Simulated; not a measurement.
All-electron atom: the francium ion Fr49+ in [Kr] 4d2 (the NIST ground configuration).

Calculated with a radial shooting solver on a logarithmic mesh with Libxc functionals: scalar-relativistic Kohn-Sham, r2SCAN, spin-polarised, spherical densities, finite nucleus; open shells are filled with parallel spins first (spin-orbit coupling, left out, can overturn this in heavy ions); meta-GGA in the generalised Kohn-Sham scheme; Fermi nuclear charge, rms radius 5.6951 fm.

Energy parts (hartree):
total: -22536.9264
kinetic: 26177.9936
electron-nucleus: -52874.6928
Hartree: 4486.3885
exchange-correlation: -326.6157

Orbitals (lengths in bohr, moments of r in powers of bohr; r(max) is where P^2 peaks):
[
 {"orbital": "1s up", "occ.": "1", "eigenvalue (hartree)": "-3819.776", "r(max)": "0.008953", "<r^4>": "2.627e-07", "<r^2>": "0.0003057"},
 {"orbital": "1s down", "occ.": "1", "eigenvalue (hartree)": "-3819.776", "r(max)": "0.008953", "<r^4>": "2.627e-07", "<r^2>": "0.0003057"},
 {"orbital": "2s up", "occ.": "1", "eigenvalue (hartree)": "-775.3813", "r(max)": "0.05250", "<r^4>": "0.00003677", "<r^2>": "0.004592"},
 {"orbital": "2s down", "occ.": "1", "eigenvalue (hartree)": "-775.2202", "r(max)": "0.05250", "<r^4>": "0.00003676", "<r^2>": "0.004591"},
 {"orbital": "2p up", "occ.": "3", "eigenvalue (hartree)": "-669.8821", "r(max)": "0.04425", "<r^4>": "0.00003181", "<r^2>": "0.003998"},
 {"orbital": "2p down", "occ.": "3", "eigenvalue (hartree)": "-669.7498", "r(max)": "0.04424", "<r^4>": "0.00003180", "<r^2>": "0.003997"},
 {"orbital": "3s up", "occ.": "1", "eigenvalue (hartree)": "-258.0315", "r(max)": "0.1473", "<r^4>": "0.001235", "<r^2>": "0.02873"},
 {"orbital": "3s down", "occ.": "1", "eigenvalue (hartree)": "-257.9867", "r(max)": "0.1474", "<r^4>": "0.001233", "<r^2>": "0.02872"},
 {"orbital": "3p up", "occ.": "3", "eigenvalue (hartree)": "-227.9821", "r(max)": "0.1484", "<r^4>": "0.001393", "<r^2>": "0.02999"},
 {"orbital": "3p down", "occ.": "3", "eigenvalue (hartree)": "-227.9231", "r(max)": "0.1485", "<r^4>": "0.001389", "<r^2>": "0.02996"},
 {"orbital": "3d up", "occ.": "5", "eigenvalue (hartree)": "-200.4060", "r(max)": "0.1209", "<r^4>": "0.001041", "<r^2>": "0.02465"},
 {"orbital": "3d down", "occ.": "5", "eigenvalue (hartree)": "-200.2866", "r(max)": "0.1210", "<r^4>": "0.001039", "<r^2>": "0.02465"},
 {"orbital": "4s up", "occ.": "1", "eigenvalue (hartree)": "-119.5771", "r(max)": "0.3144", "<r^4>": "0.01831", "<r^2>": "0.1149"},
 {"orbital": "4s down", "occ.": "1", "eigenvalue (hartree)": "-119.1919", "r(max)": "0.3144", "<r^4>": "0.01835", "<r^2>": "0.1151"},
 {"orbital": "4p up", "occ.": "3", "eigenvalue (hartree)": "-108.4804", "r(max)": "0.3276", "<r^4>": "0.02193", "<r^2>": "0.1250"},
 {"orbital": "4p down", "occ.": "3", "eigenvalue (hartree)": "-108.1015", "r(max)": "0.3276", "<r^4>": "0.02199", "<r^2>": "0.1252"},
 {"orbital": "4d up", "occ.": "2", "eigenvalue (hartree)": "-97.44622", "r(max)": "0.3215", "<r^4>": "0.02246", "<r^2>": "0.1244"},
 {"orbital": "4d down", "occ.": "0", "eigenvalue (hartree)": "-97.06212", "r(max)": "0.3215", "<r^4>": "0.02250", "<r^2>": "0.1245"}
]

The highest occupied level is 4d up at -2651.6 eV. The spin density at the nucleus is -37.05 e/bohr^3 (1s -2.76, 2s -71.72, 3s 16.62, 4s 20.81). Summed over all electrons, <r^2> = 1.747 bohr^2, which gives a Langevin (diamagnetic) susceptibility term of -1.38 x 10^-6 cm^3/mol. The electron density at the nucleus is 4.46e+06 e/bohr^3 (large components only). Spin moment in Bohr magnetons: 2. The density falls to 0.001 e/bohr^3 at r = 0.88 bohr.

The run behind this took 0.16 s of wall time on one thread (processor not recorded).
